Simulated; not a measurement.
Starting geometry of a relaxation: Sn(OH)3 (intended: SMILES [OH][Sn]([OH])[OH]), torsions set: O2-Sn1-O4-H5 = 120 deg, O2-Sn1-O6-H7 = 180 deg.

```xyz
7

Sn     0.2573     0.5784     0.1186
O      1.5352    -0.1147    -1.3966
H      2.1101    -0.8425    -1.1579
O     -0.1931    -1.0865     1.3109
H      0.0696    -1.0042     2.2294
O     -1.5429     1.0668    -0.8359
H     -2.2360     1.4025    -0.2686
```
Charge 0, spin multiplicity 2.

Calculation: PBE-D3(BJ)/def2-TZVP with def2 ECPs, unrestricted.

After 19 energy evaluations the energy has fallen by 6.25 kcal/mol and the intended bonds are there. The end point (C1): probably a shallow saddle point (24i cm⁻¹; another run reaches a lower structure with the same bonds). The set torsions now read 139, 161°.

Final geometry:
```xyz
7

Sn     0.2850     0.5577     0.1276
O      1.3711    -0.1097    -1.4094
H      2.0026    -0.7822    -1.0940
O     -0.1197    -1.0846     1.2384
H     -0.0424    -0.9082     2.1927
O     -1.3763     1.1228    -0.8400
H     -2.1201     1.2039    -0.2154
```

Another start of this set ends 1.02 kcal/mol lower at this level (same bonds; that end against this one: another conformation, H–O–Sn–O torsions 31/142/143° against 40/52/115/139/153/161°; C3). At the end point <S²> = 0.75. Spin–orbit coupling is left out, which matters for heavy atoms. Bonds are judged by distance (1.2 times the sum of covalent radii, 1.32 for bridging hydrogen, 1.5 where pieces are held stiffly; atoms across a flat four-ring of two O, N, S or halogen bridges, and doubly bridged s-block atoms, are not joined).
